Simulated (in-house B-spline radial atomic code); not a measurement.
## Ionising the thorium ion Th⁴⁺ with different functionals

Computed with a B-spline radial code for spherical atoms: scalar-relativistic (spin-free X2C) Hamiltonian, Fermi nucleus of rms radius 5.7848 fm, spin-polarised at highest spin, spherical fractional occupations for the functionals, the average over the highest-spin determinants for Hartree-Fock. The ionisation energy is the difference of two self-consistent energies, [Xe] 4f14 5d10 6s2 6p6 → [Xe] 4f14 5d10 6s2 6p5, without Breit or QED terms; ε is the level of the shell that loses the electron (its least bound occupied spin orbital). There is no spin-orbit coupling in this Hamiltonian.

Hybrids are left out here: with spherical fractional occupations of an open shell their exact exchange keeps a self-interaction that integer-occupation calculations don't have.

```tsv
method	rung	ΔSCF (eV)	-ε(6p) (eV)
Hartree-Fock	Hartree-Fock	60.26	60.79
LDA VWN5	LDA	61.26	55.41
LDA PW92	LDA	61.25	55.40
LDA exchange-only	LDA	59.62	53.83
PBE	GGA	60.95	55.17
PBEsol	GGA	61.02	55.22
BLYP	GGA	60.75	54.94
RPBE	GGA	60.90	55.13
PW91	GGA	61.04	55.24
BP86	GGA	61.09	55.29
AM05	GGA	61.03	55.22
OLYP	GGA	61.03	55.28
TPSS	meta-GGA	61.04	55.29
SCAN	meta-GGA	61.39	55.73
r2SCAN	meta-GGA	61.34	55.67
revTPSS	meta-GGA	61.10	55.37
```

Q: How do they compare with the NIST value?

A: NIST lists 58 eV ± 1.9 (tabulated theory, ground level to ground level). Errors run from +1.62 to +3.39 eV; all lie within about twice that uncertainty, so the table can't rank the methods. Hartree-Fock also lacks correlation.

Run times: 16 timed runs behind this needed 0.59 to 1.1 s of wall time each (median 0.68 s), on one thread (processor not recorded).
